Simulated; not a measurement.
Values are calculated unless marked as measured or tabulated.
Species: Ra10+. Configuration: [Xe] 4f14 5d10. Code: a radial shooting solver on a logarithmic mesh with Libxc functionals. Model: scalar-relativistic Kohn-Sham, LB94 model potential, spin-polarised, spherical densities, finite nucleus; Fermi nuclear charge, rms radius 5.7211 fm.

Unscreened Slater integrals over Kohn-Sham orbitals (eV). They are taken over the spin-up orbitals. Empty in this configuration: 6s.

integral,value
"F0(5d,5d)",25.333
"F2(5d,5d)",13.515
"F4(5d,5d)",9.2055
"F0(5d,5p)",27.265
"F2(5d,5p)",14.249
"G1(5d,5p)",17.716
"G3(5d,5p)",11.163
"F0(5d,5s)",28.418
"G2(5d,5s)",12.328
"F0(5d,4f)",32.069
"F2(5d,4f)",8.5424
"F4(5d,4f)",4.1287
"G1(5d,4f)",2.4662
"G3(5d,4f)",2.5514
"G5(5d,4f)",2.1178
"F0(5d,6s)",19.213
"G2(5d,6s)",3.7553
"F0(5p,5p)",29.877
"F2(5p,5p)",16.124
"F0(5p,5s)",31.538
"G1(5p,5s)",20.962
"F0(5p,4f)",36.831
"F2(5p,4f)",11.493
"G2(5p,4f)",3.6926
"G4(5p,4f)",3.3385
"F0(5p,6s)",19.880
"G1(5p,6s)",1.9960
"F0(5s,5s)",33.634
"F0(5s,4f)",40.597
"G3(5s,4f)",4.8509
"F0(5s,6s)",20.287
"G0(5s,6s)",1.2193
"F0(4f,4f)",64.148
"F2(4f,4f)",32.815
"F4(4f,4f)",21.122
"F6(4f,4f)",15.359
"F0(4f,6s)",21.836
"G3(4f,6s)",0.89201
"F0(6s,6s)",16.701

The calculation behind this took 22 s on one thread (processor not recorded).
